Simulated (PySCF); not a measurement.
CH₅ClO₃Si. Atoms are numbered in the order given.

```xyz
11

C      2.3652    -0.4174     0.1348
O      1.1189    -0.9278    -0.2968
Si    -0.3512    -0.3127     0.0701
O     -0.6185    -0.4619     1.6824
O     -1.5259    -1.1079    -0.7554
Cl    -0.3668     1.7002    -0.4637
H      2.4823    -0.5224     1.2271
H      3.1644    -0.9885    -0.3606
H      2.4762     0.6486    -0.1299
H     -1.4508    -0.1254     2.0339
H     -1.5085    -1.0523    -1.7180
```
Charge 0, spin multiplicity 1.

Geometry: B3LYP-D3(BJ)/def2-SVP. The values are those of a single conformer.

Computed with PySCF with ωB97X/def2-TZVP.

Atomic charges (e):

```csv
atom,IAO,meta-Löwdin,Mulliken,Löwdin
C1,-0.18,-0.10,-0.18,-0.35
O2,-0.66,-0.62,-0.35,0.08
Si3,1.62,1.50,0.79,-0.45
O4,-0.80,-0.75,-0.53,-0.09
O5,-0.80,-0.75,-0.53,-0.09
Cl6,-0.36,-0.34,-0.26,0.20
H7,0.14,0.11,0.13,0.11
H8,0.15,0.12,0.13,0.11
H9,0.13,0.11,0.12,0.10
H10,0.38,0.36,0.34,0.19
H11,0.38,0.36,0.34,0.19
```

Give the Mayer and Wiberg (Löwdin basis) orders of the bonds. (An estimate is asked for; the answer gives what the named calculation found.)


```
bond     Mayer  Wiberg
-------  -----  ------
C1–O2     0.91    1.49
O2–Si3    1.21    1.57
Si3–O4    1.24    1.68
Si3–O5    1.24    1.69
Si3–Cl6   1.11    1.71
C1–H7     0.97    0.94
C1–H8     0.98    0.94
C1–H9     0.97    0.94
O4–H10    0.87    1.01
O5–H11    0.87    1.01
```
